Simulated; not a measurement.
An input meant for In6Sb5H18²⁻, a cluster cut from wurtzite InSb (hydrogen-capped) (charge -2, doublet; atoms displaced at random, 0.15 Å in each coordinate).

```yaml
crystal:
  periodic: [false, false, false]
  atoms:
    - {symbol: In, position_ang: [0.082271, -2.923523, -2.201842]}
    - {symbol: D, position_ang: [-1.912915, -1.241567, -1.301977]}
    - {symbol: Sb, position_ang: [0.339474, -2.441080, 2.140717]}
    - {symbol: In, position_ang: [-2.172995, -1.560930, 1.442245]}
    - {symbol: In, position_ang: [-2.421381, 1.821044, -2.257343]}
    - {symbol: Sb, position_ang: [-1.977534, 1.331667, 2.098499]}
    - {symbol: Sb, position_ang: [2.103621, -1.200092, -1.221979]}
    - {symbol: In, position_ang: [3.016878, -1.358138, 1.719729]}
    - {symbol: In, position_ang: [2.726800, 1.612809, -2.286447]}
    - {symbol: Sb, position_ang: [0.172271, 2.512923, -0.962383]}
    - {symbol: In, position_ang: [0.121547, 3.426447, 1.409159]}
    - {symbol: H, position_ang: [0.116550, -4.285572, -1.203921]}
    - {symbol: H, position_ang: [0.197334, -2.929540, -4.007612]}
    - {symbol: H, position_ang: [-3.352425, -2.115687, -1.897848]}
    - {symbol: H, position_ang: [0.019237, -4.121406, 1.876716]}
    - {symbol: H, position_ang: [0.247253, -2.670361, 4.020514]}
    - {symbol: H, position_ang: [-3.606954, -2.206827, 1.951266]}
    - {symbol: H, position_ang: [-2.339428, 1.996324, -3.653332]}
    - {symbol: H, position_ang: [-3.916999, 2.223771, -1.022202]}
    - {symbol: H, position_ang: [-3.698800, 2.307983, 2.126662]}
    - {symbol: H, position_ang: [-2.294630, 1.383651, 3.870332]}
    - {symbol: H, position_ang: [3.872214, -1.862262, -1.907192]}
    - {symbol: H, position_ang: [4.033040, -3.152639, 1.701193]}
    - {symbol: H, position_ang: [3.024680, -0.048846, 2.518307]}
    - {symbol: H, position_ang: [2.383608, 1.232200, -4.094485]}
    - {symbol: H, position_ang: [4.025433, 2.297917, -1.571760]}
    - {symbol: H, position_ang: [0.203409, 4.426495, -2.125659]}
    - {symbol: H, position_ang: [1.700555, 2.441111, 2.477269]}
    - {symbol: H, position_ang: [-0.855221, 4.828563, 1.735518]}
basis:
  gaussian: {orbitals: def2-SVP}
total_charge: -2
magnetization: {spin_polarized: true, initial_magnetization: 1}
hamiltonian: {xc: {name: HF}}
correlation: {method: mp2}
scf: {omitted_lower_state_checks: [starts]}
output: {forces: true}
```

```sh
$ dft run in.yaml --threads 2 --pin off --events-out ev --progress --plain --max-ram 32768MiB --backend cuda --devices 0, --max-vram 18GiB
```

It prints (some lines left out):

```
Error: YAML parse error: error: line 5 column 16: `D` is not an element symbol (H … Og, case-exact)
 --> <input>:5:16
3 |   atoms:
4 |     - {symbol: In, position_ang: [0.082271, -2.923523, -2.201842]}
5 |     - {symbol: D, position_ang: [-1.912915, -1.241567, -1.301977]}
6 |     - {symbol: Sb, position_ang: [0.339474, -2.441080, 2.140717]}
7 |     - {symbol: In, position_ang: [-2.172995, -1.560930, 1.442245]}
```

(1) What is wrong with this run?

Answers

(1) An element symbol is wrong. The program refused the input.

Timing: the calculation behind this (29 atoms in its input) lasted 0.05 s of wall time on one NVIDIA H100 GPU, with 2 threads of AMD EPYC 7R13. The host and GPU were shared with other jobs. The program was a development build.
